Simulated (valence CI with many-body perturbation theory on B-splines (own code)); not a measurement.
Results of a calculation; reference values are marked as such.
Ladder of approximations for At⁴⁴⁺

Method: configuration interaction combined with many-body perturbation theory (CI+MBPT): five valence electrons over a frozen Dirac-Fock core [Kr], a basis of 7 s, 7 p, 8 d, 6 f, 4 g, 1 h functions for each j, with the one-electron correlation potential Σ1, the two-electron term Σ2, the three-electron term Σ3, Breit, model QED; selected CI, second order for the rest (own B-spline code, finite nucleus).

The last digits are not significant, and no measured levels were compared; by estimate large intervals hold to a few tenths of a per cent, small ones and those within an open d or f shell to about a per cent. Only levels of the ground parity were solved; by the run's estimate the other parity begins above the list, which can be wrong where configurations are misplaced.

Each rung adds one term. CI alone is the Dirac-Coulomb CI over the frozen core; QED comes last and gives the full result, which names the levels. Energies are above (4d3/2^4 4d5/2) J=5/2 on the same rung, in eV.

Levels are named by their leading jj configuration (3d3/2^4 stands for four electrons in 3d with j = 3/2), which in mixed levels can hold well under half, so a name can repeat and another be missing. Letters in brackets count levels of one name in rising energy.

```
                      Level  CI alone       Σ1       Σ2       Σ3    Breit      QED    Full
(4d3/2^3 4d5/2^2) J=5/2 [a]    31.344  +0.1359  +0.2235  +0.1371  -0.6584  +0.0945  31.276
(4d3/2^3 4d5/2^2) J=7/2 [a]    37.406  +0.1366  -0.0758  -0.0113  -0.7505  +0.0934  36.798
(4d3/2^3 4d5/2^2) J=3/2 [a]    37.866  +0.1357  +0.1135  -0.0483  -0.6280  +0.0938  37.533
   (4d3/2^3 4d5/2^2) J=11/2    39.019  +0.1395  -0.2789  -0.0282  -0.9716  +0.0938  37.973
    (4d3/2^3 4d5/2^2) J=9/2    41.091  +0.1401  -0.2751  -0.0582  -0.8509  +0.0946  40.141
(4d3/2^3 4d5/2^2) J=5/2 [b]    42.530  +0.1405  -0.1688  -0.0830  -0.7570  +0.0954  41.757
    (4d3/2^3 4d5/2^2) J=1/2    44.008  +0.1435  -0.0579  -0.1157  -0.6822  +0.0978  43.394
(4d3/2^3 4d5/2^2) J=7/2 [b]    44.809  +0.1403  -0.3329  -0.1989  -0.7686  +0.0941  43.743
(4d3/2^3 4d5/2^2) J=3/2 [b]    52.406  +0.1450  +0.0560  -0.2503  -0.6443  +0.0990  51.811
(4d3/2^2 4d5/2^3) J=5/2 [a]    67.961  +0.2682  +0.3822  +0.0736  -1.2987  +0.1864  67.573
(4d3/2^2 4d5/2^3) J=7/2 [a]    72.647  +0.2733  +0.0654  -0.0093  -1.4218  +0.1882  71.743
   (4d3/2^2 4d5/2^3) J=11/2    73.784  +0.2760  -0.1475  -0.0085  -1.6219  +0.1883  72.471
(4d3/2^2 4d5/2^3) J=9/2 [a]    74.340  +0.2742  -0.0703  -0.0411  -1.5305  +0.1879  73.160
(4d3/2^2 4d5/2^3) J=1/2 [a]    75.635  +0.2744  +0.1120  -0.0707  -1.2872  +0.1886  74.852
   (4d3/2^2 4d5/2^3) J=13/2    77.065  +0.2788  -0.3671  -0.0730  -1.7961  +0.1882  75.295
(4d3/2^2 4d5/2^3) J=3/2 [a]    76.338  +0.2714  +0.4891  -0.1124  -1.3031  +0.1889  75.872
(4d3/2^2 4d5/2^3) J=5/2 [b]    77.312  +0.2743  +0.0235  -0.1191  -1.4029  +0.1882  76.276
(4d3/2^2 4d5/2^3) J=9/2 [b]    80.234  +0.2740  +0.1465  -0.1562  -1.5003  +0.1886  79.186
(4d3/2^2 4d5/2^3) J=7/2 [b]    81.619  +0.2770  -0.2413  -0.2109  -1.5291  +0.1885  80.103
```

The middle columns are the shifts that each term adds.

Q: How does the ionisation energy move along the ladder, and which term matters most?

A: CI alone 2262.5, + Σ1 2265.3, + Σ2 2268.9, + Σ3 2269.0, + Breit 2268.0, + QED 2268.0 eV. The largest step is Σ2, 3.6 eV. NIST lists 2266 ± 4 eV (theoretical).

Timing: the run behind this took 6.8 min of wall time on one thread of Intel Xeon Platinum 8259CL (Skylake/Cascade Lake). The host was shared, so the time is rough.
